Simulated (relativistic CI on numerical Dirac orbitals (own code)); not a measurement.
# Energy levels of Lr⁷⁶⁺

Method of calculation: Dirac-Coulomb-Breit CI, orbitals from a KLI potential per configuration, a model potential for QED, unscaled Slater integrals (own radial code, finite nucleus).

Configuration list (outside the closed core [Ne]): 3s2.3p6.3d9, 3s2.3p5.3d10, 3s.3p6.3d10, 3s2.3p6.3d8.4s, 3s2.3p6.3d8.4p, 3s2.3p4.3d10.4s, 3s2.3p6.3d8.4d, 3s2.3p5.3d9.4s, 3s2.3p6.3d8.4f, 3s2.3p4.3d10.4p, 3s2.3p6.3d7.4s2, 3s2.3p5.3d9.4p, 3s2.3p4.3d10.4d, 3s2.3p6.3d7.4s.4p, 3s.3p5.3d10.4s, 3s2.3p5.3d9.4d, 3s2.3p6.3d7.4s.4d, 3s2.3p6.3d8.5s, 3s2.3p6.3d7.4p2, 3s.3p5.3d10.4p, 3s2.3p5.3d9.4f, 3s2.3p5.3d8.4s2, 3s.3p6.3d9.4s, 3s2.3p6.3d8.5p, 3s2.3p6.3d7.4p.4d, 3s.3p5.3d10.4d, 3s2.3p6.3d8.5d, 3s2.3p5.3d8.4s.4p, 3s2.3p6.3d8.5f, 3s2.3p6.3d8.5g, 3p6.3d10.4s, 3s.3p6.3d9.4p, 3s2.3p6.3d7.4d2, 3s2.3p5.3d8.4s.4d, 3s2.3p5.3d8.4p2, 3s2.3p4.3d9.4s2. Levels of other configurations are missing.

The lowest level is 3s2.3p6.3d9 2D_5/2, with 100 % of that term; Hund's rules for 3s2.3p6.3d9 give 2D with J = 5/2, in agreement.

```tsv
No.	Configuration	Term	J	E (Ry)	%	Landé g	jj configuration (%)
1	3s2.3p6.3d9	2D	5/2	0.000	100	1.176	3d5/2^5 (100)
2	3s2.3p6.3d9	2D	3/2	23.714	100	0.773	3d3/2^3 3d5/2^6 (100)
3	3s2.3p5.3d10	2P°	3/2	68.131	100	1.308	3p3/2^3 (100)
4	3s2.3p5.3d10	2P°	1/2	193.403	100	0.627	3p1/2 3p3/2^4 (100)
5	3s.3p6.3d10	2S	1/2	224.131	100	1.963	3s (100)
6	3d8(3F).4s	4F	9/2	255.267	83	1.272	3d5/2^4 4s (100)
7	3d8(3F).4s	2F	7/2	255.644	61	1.094	3d5/2^4 4s (100)
8	3d8(1D).4s	2D	5/2	256.421	48	1.335	3d5/2^4 4s (100)
9	3d8(1D).4s	2D	3/2	256.621	49	1.003	3d5/2^4 4s (100)
10	3d8(1S).4s	2S	1/2	258.937	56	1.994	3d5/2^4 4s (100)
11	3d8(3F).4p	4D°	7/2	268.160	45	1.244	3d5/2^4 4p1/2 (100)
12	3d8(3F).4p	2G°	9/2	268.303	41	1.123	3d5/2^4 4p1/2 (100)
13	3d8(1D).4p	2P°	3/2	269.259	30	1.272	3d5/2^4 4p1/2 (100)
14	3d8(1D).4p	2F°	5/2	269.337	39	1.067	3d5/2^4 4p1/2 (100)
15	3d8(1S).4p	2P°	1/2	271.748	66	0.648	3d5/2^4 4p1/2 (100)
16	3d8(3F).4s	4F	7/2	278.973	76	1.191	3d3/2^3 3d5/2^5 4s (100)
17	3d8(3F).4s	4F	5/2	279.091	63	0.948	3d3/2^3 3d5/2^5 4s (100)
18	3d8(3P).4s	4P	5/2	280.093	49	1.287	3d3/2^3 3d5/2^5 4s (100)
19	3d8(3P).4s	4P	3/2	280.206	28	1.076	3d3/2^3 3d5/2^5 4s (100)
20	3d8(1G).4s	2G	9/2	280.517	83	1.125	3d3/2^3 3d5/2^5 4s (100)
21	3d8(1G).4s	2G	7/2	280.633	82	0.911	3d3/2^3 3d5/2^5 4s (100)
22	3d8(3P).4s	4P	3/2	280.773	64	1.541	3d3/2^3 3d5/2^5 4s (100)
23	3d8(3P).4s	2P	1/2	281.021	67	1.311	3d3/2^3 3d5/2^5 4s (100)
24	3d8(3F).4p	4G°	7/2	291.829	54	0.997	3d3/2^3 3d5/2^5 4p1/2 (100)
25	3d8(3F).4p	4F°	5/2	291.955	38	1.095	3d3/2^3 3d5/2^5 4p1/2 (100)
26	3s2.3p6.3d8.4p	2D°	3/2	292.934	26	1.177	3d3/2^3 3d5/2^5 4p1/2 (100)
27	3d8(3P).4p	2D°	5/2	293.103	28	1.064	3d3/2^3 3d5/2^5 4p1/2 (100)
28	3d8(1G).4p	2H°	9/2	293.314	61	0.976	3d3/2^3 3d5/2^5 4p1/2 (100)
29	3d8(3P).4p	4P°	1/2	293.476	51	1.766	3d3/2^3 3d5/2^5 4p1/2 (100)
30	3d8(1G).4p	2F°	7/2	293.651	53	1.066	3d3/2^3 3d5/2^5 4p1/2 (100)
```

Energies count from the lowest computed level; ° marks odd parity. Percentages are summed over parent terms; the parents shown are those of the largest component, closed shells are left out there. Filled j subshells are mostly left out of the jj labels.

The mean weight of the leading LS term, summed over parents, in these 30 levels is 61 %, and that of the leading jj configuration (from the same eigenvectors) 100 %, so jj coupling describes them better and the LS labels are nominal.

At this charge energies of transitions that change n are usually good to better than 1 %, and those within a shell (Δn = 0) to a few per cent.

LS names give the leading component of a level, which can be under half, so a name can repeat, a term be missing and a line seem to break the LS rules.

Time and hardware: the run behind this took 6.7 s of wall time on one thread (processor not recorded).
